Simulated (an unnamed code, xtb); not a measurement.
One start, two levels: [H6NSi2]− (intended: bonds 6 H–Si, 2 N–Si), bond Si1-H6 stretched by 0.5 A.

```xyz
9

Si     0.0786     1.0769    -1.1008
N     -0.0167    -0.4753    -0.5013
Si    -0.1509    -1.2207     0.9834
H      0.4917     1.0078    -2.5344
H     -1.1865     1.8905    -1.1181
H      1.3713     2.3711    -0.2881
H      1.0136    -1.0942     1.9265
H     -0.2923    -2.6893     0.7605
H     -1.3091    -0.8669     1.8723
```
Charge -1, spin multiplicity 1.

With GFN2-xTB (xtb) the first stationary point (minimum) lies 12.0 kcal/mol below the start; the intended bonds are there; point group C2v.

Problem. What does PBE0-D3(BJ)/def2-TZVPD, restricted as run in the unnamed code give from the same start?

Solution. The same connectivity: the first stationary point (minimum) lies 20.7 kcal/mol below the start; the intended bonds are there; point group in effect C2v, as with GFN2-xTB (a very slight residual twist of the SiH3 groups makes it nominally Cs).
Bonds (Å): Si1–N2 1.644, Si1–H4 1.513, Si1–H5 1.521, Si1–H6 1.521, N2–Si3 1.644, Si3–H7 1.521, Si3–H8 1.513, Si3–H9 1.521; angles (°): N2–Si1–H4 113.3, N2–Si1–H5 117.3, N2–Si1–H6 117.3, H4–Si1–H5 102.5, H4–Si1–H6 102.5, H5–Si1–H6 101.9, Si1–N2–Si3 140.2, N2–Si3–H7 117.3, N2–Si3–H8 113.3, N2–Si3–H9 117.3, H7–Si3–H8 102.5, H7–Si3–H9 101.9, H8–Si3–H9 102.5.  Bonds are judged by distance (1.2 times the sum of covalent radii, 1.32 for bridging hydrogen, 1.5 where pieces are held stiffly; atoms across a flat four-ring of two O, N, S or halogen bridges, and doubly bridged s-block atoms, are not joined).
